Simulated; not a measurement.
Isolated molecules relaxed with PBE0-D4/def2-TZVP; ΔE leaves out vibrations. CCSD(T)/CBS adds triple-zeta CCSD(T) − MP2 to the extrapolated MP2 energy (def2 sets, frozen cores). This one scheme is used for every species. Functionals use def2-TZVPP. B3LYP here is the variant with VWN-RPA as its local correlation; programs differ in this. Each species was taken in one conformer, which may not be the lowest.

`CO[Si](N)(O)O` + `CC` → `CC[Si](O)(O)OC` + NH₃  (formal exchange of groups at the Si–N bond)

`CO[Si](N)(O)O`:

Z-matrix (Å, degrees):
```
C
O 1 1.407
H 1 1.097 2 111.3
H 1 1.092 2 108.3 3 -118.9
H 1 1.095 2 111.4 3 121.5
Si 2 1.634 1 124.1 3 -63.3
O 6 1.640 2 104.7 1 -52.2
N 6 1.697 2 118.4 1 67.8
O 6 1.632 2 105.2 1 -174.9
H 7 0.958 6 116.1 2 177.4
H 8 1.006 6 121.1 2 76.5
H 8 1.005 6 122.0 2 -78.0
H 9 0.958 6 115.3 2 25.9
```

`CC`:

```xyz
8

C     0.712    0.073    0.254
C    -0.712   -0.073   -0.254
H     1.429    0.095   -0.571
H     0.839    0.997    0.824
H     0.990   -0.757    0.908
H    -1.429   -0.095    0.571
H    -0.839   -0.997   -0.824
H    -0.990    0.757   -0.907
```

`CC[Si](O)(O)OC`:

Z-matrix (Å, degrees):
```
C
C 1 1.527
H 1 1.093 2 111.6
H 1 1.093 2 111.6 3 -120.4
H 1 1.093 2 111.2 3 119.6
Si 2 1.853 1 113.7 3 -59.6
H 2 1.095 1 110.6 3 179.2
H 2 1.096 1 110.7 3 62.6
O 6 1.638 2 106.0 1 178.6
O 6 1.640 2 112.9 1 -61.1
O 6 1.644 2 111.9 1 55.8
H 9 0.959 6 117.0 2 164.0
H 10 0.958 6 115.6 2 110.5
C 11 1.408 6 124.0 2 59.6
H 14 1.092 11 108.4 6 173.9
H 14 1.096 11 111.5 6 -67.0
H 14 1.095 11 111.6 6 54.5
```

NH₃:

Z-matrix (Å, degrees):
```
N
H 1 1.013
H 1 1.013 2 107.1
H 1 1.013 2 107.1 3 -114.5
```

| level | ΔE (kcal/mol) | difference from CCSD(T)/CBS |
| --- | --- | --- |
| PBE-D4 | 15.1 | -1.8 |
| r2SCAN-D4 | 17.2 | 0.3 |
| PBE0-D4 | 16.2 | -0.7 |
| B3LYP-D4 | 17.2 | 0.3 |
| ωB97X-V | 16.9 | 0.0 |
| ωB97M-V | 16.8 | -0.1 |
| B2PLYP | 18.3 | 1.4 |
| PBE | 16.2 | -0.7 |
| r2SCAN | 17.7 | 0.8 |
| PBE0 | 17.3 | 0.4 |
| B3LYP | 18.8 | 1.9 |
| HF/def2-TZVPP | 21.6 | 4.7 |
| MP2/def2-TZVPP | 17.0 | 0.1 |
| SCS-MP2/def2-TZVPP | 17.7 | 0.8 |
| CCSD/def2-TZVPP | 17.6 | 0.7 |
| CCSD(T)/def2-TZVPP | 16.9 | 0.0 |
| HF/def2-QZVPP | 21.8 | 4.9 |
| MP2/def2-QZVPP | 17.1 | 0.2 |
| SCS-MP2/def2-QZVPP | 17.8 | 0.9 |
| HF/CBS(def2) | 21.8 | 4.9 |
| MP2/CBS(def2) | 17.1 | 0.2 |
| CCSD/CBS(def2) | 17.6 | 0.7 |
| CCSD(T)/CBS | 16.9 | 0 |

Largest T1 diagnostic among the species: 0.011.

The D4 term adds −1.7 kcal/mol with B3LYP and −1.0 kcal/mol with PBE0; it sums over pairs of atoms, weighted by their polarisabilities, and B3LYP, whose exchange is more repulsive, gets the larger term. In def2-TZVPP, CCSD(T) changes the Hartree–Fock value by −4.7 kcal/mol (the triples alone add −0.7 kcal/mol) and MP2 changes it by −4.5 kcal/mol. From PBE to PBE0 (25 % exact exchange), in def2-TZVPP and without D4, ΔE moves by +1.0 kcal/mol.

CCSD(T)/CBS has its own doubt, a few kJ/mol and more with outer-core shells, so smaller differences from it don't rank the levels.

Wall-clock times of runs on species here (4 to 17 atoms): PBE0-D4/def2-TZVPP single point (4 runs), 0.46 to 3 s each on 2 to 3 threads, plus one NVIDIA H100 GPU for 2 of the runs; B3LYP-D4/def2-TZVPP single point (4 runs), 0.83 to 3.7 s each on 2 to 3 threads, plus one NVIDIA H100 GPU for 2 of the runs; r2SCAN-D4/def2-TZVPP single point (4 runs), 1.1 to 3.2 s each on 2 to 3 threads, plus one NVIDIA H100 GPU for 2 of the runs; MP2/def2-QZVPP single point (2 runs), 3.4 to 3.7 s each on one NVIDIA H100 GPU, with 2 to 3 threads; PBE0-D4/def2-TZVP relaxation (4 runs), 2.4 to 28 s each on 2 to 3 threads, plus one NVIDIA H100 GPU for 2 of the runs; CCSD(T)/def2-QZVPP single point (2 runs), 10 s to 4.8 min each on 2 threads. The processor was AMD EPYC 7R13 (where recorded). Some hosts and some GPUs were shared, and the program was a development build.
